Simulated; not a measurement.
Reactions of CH6FNOSi (`N[SiH2]C(O)F`).

Gas-phase electronic energies from the program, PBE0-D4/def2-TZVP geometries. CBS: MP2 limit from def2 TZ/QZ plus the TZ coupled-cluster correction, frozen cores. This one scheme is used for every species. DFT in def2-TZVPP. B3LYP here is the variant with VWN-RPA as its local correlation; programs differ in this. For Ge, Se outer-core shells are correlated without core-valence functions, which leaves a few kJ/mol of doubt a bond. Scalar relativity is left out up to krypton. One conformer a species, not always the lowest.

| reaction | B3LYP-D4 (kcal/mol) | PBE-D4 (kcal/mol) | PBE0-D4 (kcal/mol) |
| --- | --- | --- | --- |
| `N[SiH2]C(O)F` + H₂ → `N[SiH3]` + `OCF` | -7.9 | -5.5 | -8.0 |
| `N[SiH2]C(O)F` + H₂Se → `N[SiH2][SeH]` + `OCF` | -20.2 | -19.7 | -21.4 |
| `N[SiH2]C(O)F` + `N[SiH](O)F` → `N[SiH2]O[SiH](N)F` + `OCF` | -34.9 | -29.9 | -32.7 |
| `N[SiH2]C(O)F` + `O=C=[N][AlH][Cl]` → `N[Si@@H](Cl)[C@H](O)F` + `O=C=[N][AlH2]` | 14.2 | 14.6 | 14.4 |
| `N[SiH2]C(O)F` + CH₃OH → `CO[SiH2]N` + `OCF` | -30.4 | -26.4 | -28.5 |
| `N[SiH2]C(O)F` + `[NH2][GeH2][NH2]` → `N[SiH2][NH][GeH2][NH2]` + `OCF` | -21.8 | -18.7 | -21.0 |
| `N[SiH2]C(O)F` + `CCO` → `CCO[SiH2]N` + `OCF` | -30.7 | -26.4 | -28.7 |
| `N[SiH2]C(O)F` + `N[SiH](Cl)CCl` → `N[SiH2]C[SiH](N)Cl` + `OC(F)Cl` | -15.9 | -16.4 | -17.5 |

Question: Give the CCSD(T)/CBS values in the same order. (Best estimate.)

Answer: Computed: -8.3, -21.5, -34.9, 14.7, -30.7, -22.9, -31.1, -16.1 kcal/mol.

Largest T1 diagnostic: 0.016, for `O=C=[N][AlH2]`.

Wall-clock times of runs on species here (2 to 15 atoms): PBE0-D4/def2-TZVPP single point (20 runs), 0.05 to 5 s each on 2 to 4 threads, plus one NVIDIA H100 GPU for 3 of the runs; PBE0-D4/def2-TZVP vibrational analysis (13 runs), 0.15 s to 2.5 min each on 2 to 4 threads. They ran on various AMD EPYC and Arm Neoverse processors (where recorded). Some hosts and some GPUs were shared, so the times are rough. The program was a development build.
